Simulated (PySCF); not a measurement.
The complex [Fe(NCS)6]4- (charge -4) contains Fe(II), shell d6. The structure is a PBE0-D3(BJ)/def2-SVP, IEF-PCM water geometry optimised for multiplicity 5; coordination octahedral, point group C1, metal–donor distances 2.16–2.18 Å.

```
19

Fe    0.0000    0.0000    0.0000
N     2.1716    0.0080    0.0085
C     3.3483    0.0455    0.0138
S     4.9850    0.0960    0.0187
N    -2.1740    0.0111    0.0003
C    -3.3509   -0.0197    0.0088
S    -4.9875   -0.0638    0.0205
N     0.0015    2.1769    0.0044
C    -0.0405    3.3531    0.0199
S    -0.0917    4.9906    0.0399
N     0.0046   -2.1669    0.0068
C     0.0443   -3.3438    0.0040
S     0.0989   -4.9807   -0.0011
N     0.0047    0.0068    2.1671
C     0.0277   -0.0035    3.3447
S     0.0563   -0.0158    4.9774
N    -0.0035    0.0093   -2.1582
C    -0.0240    0.0205   -3.3355
S    -0.0516    0.0377   -4.9687
```

Method (PySCF 2.14, density fitting): CASSCF(6,5) with orbitals averaged over all microstates of the shell, strongly contracted NEVPT2 on the averaged canonical orbitals; basis x2c-TZVPall on the metal, x2c-SVPall elsewhere; spin-free X2C; IEF-PCM water; spin-orbit coupling by state interaction with the mean-field operator over all roots.

What is the ground state?

5T2g-like (S = 2, orbital degeneracy 1), with 4.0 electrons in the lower (t2g-type) set and 2.0 in the upper (eg-type) set, by NEVPT2; the next part of the same split term lies only 29 cm⁻¹ higher, which doesn't decide their order.

List the excited states of the same spin.

By NEVPT2: 5T2g-like at 29 cm⁻¹; 5T2g-like at 34 cm⁻¹; 5Eg-like at 10335 cm⁻¹ (968 nm); 5Eg-like at 10564 cm⁻¹ (947 nm). The strongest, at 10335 cm⁻¹, has f = 2.1e-08.

Which is the lowest state of another spin?

3T1g-like at 12247 cm⁻¹ by NEVPT2; CASSCF alone puts it at 16018 cm⁻¹ above the same ground state.

Give the fitted ligand-field and repulsion parameters.

At CASSCF level (the NEVPT2 levels don't fit a ligand-field model well): orbital energies 0, 31, 36, 7845, 8046 cm⁻¹; 10Dq = 7923 cm⁻¹ (difference of the means of the two sets); B = 1131 cm⁻¹; C = 4194 cm⁻¹; B over its free-ion value at the same level 0.957; rms of the fit 163 cm⁻¹; ζ = 405 cm⁻¹ (free ion 412).

What magnetic behaviour follows?

Degenerate or low-lying orbital states mix with the ground state, so no spin-only Hamiltonian applies. The lowest spin-orbit level is 1-fold; the next lies at 2.2 cm⁻¹. μeff is 5.68 μB at 300 K and 5.08 μB at 10 K; the spin-only value is 4.90 μB.

5T2g-like (29 cm⁻¹), 5T2g-like (34 cm⁻¹) lie within 300 cm⁻¹ of 5T2g-like at NEVPT2 level, inside the method's error: they are parts of one split term, whose order is undecided, and g values and low-temperature moments can hang on it. NEVPT2 lifts 5Eg-like from 8459 to 10335 cm⁻¹; on the d shell alone it tends to overshoot states that fill the eg-type orbitals. Gaps between spin states lean to high spin in this active space. The geometry optimisation stopped short of its thresholds.

The job took 2.6 min on one thread of Arm Neoverse V1 (shared host), with 324 basis functions and a peak of 1.2 GiB, launched as `OMP_NUM_THREADS=1 python lf_run.py task.json out`.
